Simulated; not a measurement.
The numbers below are computed, except where a source is named.
Valence configurations of the americium ion Am2+ (all share [Rn]). Code: a radial shooting solver on a logarithmic mesh with Libxc functionals. Model: scalar-relativistic Kohn-Sham, PBE, spin-unpolarised, spherical densities, finite nucleus; Fermi nuclear charge, rms radius 5.9048 fm. Energies are relative to 5f7; eigenvalues in eV.

valence          E (eV)    e(5f)    e(6d)    e(7p)    e(7s)
5f7               0.000  -16.062        -        -        -
5f6.5 6d0.5       1.745  -17.829  -13.827        -        -
5f6 7s1           3.053  -21.274        -        -  -16.426
5f6 6d1           4.065  -19.667  -14.478        -        -
5f6 7s0.5 7p0.5   5.764  -21.985        -  -11.415  -16.858
5f6 7p1           8.490  -22.690        -  -11.817        -
5f5 7s2           9.980  -27.029        -        -  -18.059
5f5 6d2          10.573  -23.516  -15.765        -        -
5f5 7s1 7p1      16.000  -28.427        -  -12.802  -18.862

NIST lists [Rn] 5f7 as the ground configuration; this level of theory agrees among the configurations tried. The energies are those of spherical spin-averaged densities, not of single terms.

Time and hardware: 9 timed runs behind this took 0.14 to 0.16 s of wall time each (median 0.15 s), on one thread (processor not recorded).
